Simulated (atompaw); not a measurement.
# Pseudopotential generation for Li: PAW (atompaw), LDA (PW92), scalar-relativistic.

atompaw 4.2.0.5 was run on this input:

```
Li 3
LDA-PW scalarrelativistic loggrid 1500 logderivrange -6 5 276
2 2 0 0 0 0
2 0 1
2 1 0
0 0 0
v
v
v
1
3.00 2.20 2.70 3.00
n
y
5.3
n
custom polynom gramschmidtortho sinc
2 0.5 troulliermartins
0.75
3.00
3.00
3.00
PWSCFOUT
UPFDX 0.0125d0 UPFXMIN -7.d0 UPFZMESH 3.d0
END
```

Command:

```bash
atompaw < Li.input > Li.log
```

Resulting log (summary file):

```
Completed calculations for Li (AE)

 Exchange-correlation type: LDA, Perdew-Wang correlation

 Radial integration grid is logarithmic
 r0 =   2.3230853E-03 h =   6.9692560E-03   n =      1500 rmax =   8.0000000E+01

 Scalar relativistic calculation

 AEatom converged in  21 iterations
   nz     =   3.00
   delta  =       3.391774456246E-19

 All Electron Orbital energies:
  n  l      occupancy      energy
  1  0      2.0000000E+00 -3.7567556E+00
  2  0      1.0000000E+00 -2.1121573E-01
  2  1      0.0000000E+00 -8.2788147E-02

 Total energy
   Total                    :      -14.67080071165387

 ---
 Completed calculations for Li (SC)

 Exchange-correlation type: LDA, Perdew-Wang correlation

 Radial integration grid is logarithmic
 r0 =   2.3230853E-03 h =   6.9692560E-03   n =      1500 rmax =   8.0000000E+01

 Scalar relativistic calculation

 SCatom converged in   1 iterations
   nz     =   3.00
   delta  =       1.055850479685E-18

 Valence Electron Orbital energies:
  n  l      occupancy      energy
   1  0      2.0000000E+00 -3.7567556E+00
   2  0      1.0000000E+00 -2.1121573E-01
   2  1      0.0000000E+00 -8.2788147E-02

 Total energy
   Total                    :      -14.67080071162255
   Valence                  :      -14.67080071162251

 PAW parameters:
       lmax =            1
         rc =    3.0004496019213001
        irc =         1029
   rc_shape =    2.2074477734915305
    rc_vloc =    2.7023938199339002
    rc_core =    3.0004496019213001
   Vloc: Norm-conserving Troullier-Martins with l= 2;e=   5.0000E-01
   Projector type: polynomial pseudization + Gram-Schmidt ortho.
   Sinc^2 compensation charge shape zeroed at   2.2074E+00

 Number of basis functions     4
 No.   n  nodes  l      Energy         Cp coeff         Occ
  1    1    0    0   -0.3756756E+01  0.1000000E+01  0.2000000E+01
  2    2    1    0   -0.2112157E+00  0.8238489E+00  0.1000000E+01
  3    2    0    1   -0.8278815E-01  0.1000000E+01  0.0000000E+00
  4  999    1    1    0.5300000E+01  0.1983161E+00  0.0000000E+00

 Eigenvalues of overlap operator (in the basis of projectors):
    1        5.21796412E-01
    2        7.52337284E-01
    3        4.90941631E+01
    4        4.79695764E+03

 Orbital leakage outside PAW augmentation regions
   orb  is_core?  %out_of_sphere
   1 0    F           0.01
   2 0    F          67.46
   2 1    F          79.41

 Summary of PAW energies
   Total valence energy     :    -14.67080131800121
   Smooth energy            :      6.11386641587976
   One center               :    -20.78466773388097
   Smooth kinetic           :      8.81574012308256
   Vloc energy              :     -0.98393582163614
   Smooth exch-corr         :     -2.52750583194327
   One-center xc            :     -0.77645193286761
```

The run took about 0.67 s on one core of a shared server CPU.
